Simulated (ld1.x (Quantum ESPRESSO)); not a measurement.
Plane-wave convergence, ultrasoft potential for polonium (Po)

* Element: Po
* Generator: ld1.x (Quantum ESPRESSO) 7.5
* Type: ultrasoft
* Functional: Wu–Cohen
* Relativity: scalar-relativistic
* Frozen core: [Xe] 4f14
* Valence charge: 16
* Reference configuration: 5d10 6s1.75 6p4.25
* Partial waves: 6s (bound): rcut 1.55, rcutus 1.95 bohr; 6s channel at 1.25 Ry: rcut 1.55, rcutus 1.95 bohr; 6p (bound): rcut 1.80, rcutus 2.40 bohr; 6p channel at 1.1 Ry: rcut 1.80, rcutus 2.40 bohr; 5d (bound): rcut 1.10, rcutus 1.30 bohr; 5d channel at -0.25 Ry: rcut 1.10, rcutus 1.30 bohr
* Local potential: all-electron potential smoothed inside 2.15 bohr (lloc = -1)
* Core correction: Bessel-smoothed model core, default radius (core density twice the valence density)
* Augmentation charge: PSQ, radius 1.20 bohr

The pseudo-atom Hamiltonian at the reference potential is diagonalised in spherical Bessel functions j_l(qr) that vanish at 20 bohr, with q² up to the cutoff. All-electron valence levels (Ry): 6s -1.2658, 6p -0.4274, 5d -2.4675.

Q: How do the lowest levels (Ry) of each channel move with the cutoff, and are there ghosts?

A:

```csv
cutoff (Ry),s #1,p #1,p #2,d #1,f #1,f #2,Σ f·Δε (mRy)
8,-1.2617,-0.4270,0.0254,-0.3396,0.1118,0.2336,21289.3
12,-1.2652,-0.4273,0.0254,-0.7751,0.1118,0.2336,16926.2
18,-1.2655,-0.4274,0.0253,-1.3904,0.1118,0.2335,10772.4
30,-1.2657,-0.4274,0.0253,-2.0938,0.1118,0.2335,3737.8
40,-1.2658,-0.4274,0.0253,-2.3842,0.1118,0.2335,833.9
50,-1.2658,-0.4274,0.0253,-2.4545,0.1118,0.2335,130.8
60,-1.2658,-0.4274,0.0253,-2.4655,0.1118,0.2335,20.7
80,-1.2658,-0.4274,0.0253,-2.4666,0.1118,0.2335,9.6
110,-1.2658,-0.4274,0.0253,-2.4674,0.1118,0.2335,1.5
140,-1.2658,-0.4274,0.0253,-2.4675,0.1118,0.2335,1.0
180,-1.2658,-0.4274,0.0253,-2.4676,0.1118,0.2335,0.3
400,-1.2658,-0.4274,0.0253,-2.4676,0.1118,0.2335,0.0
```

Result: no extra level below or beside the all-electron valence levels (s, p, d, f tested); 10 mRy is reached at 70 Ry and 1 mRy at 140 Ry.

Timing: the run behind this took 1.6 s (wall time) on one thread (processor not recorded).
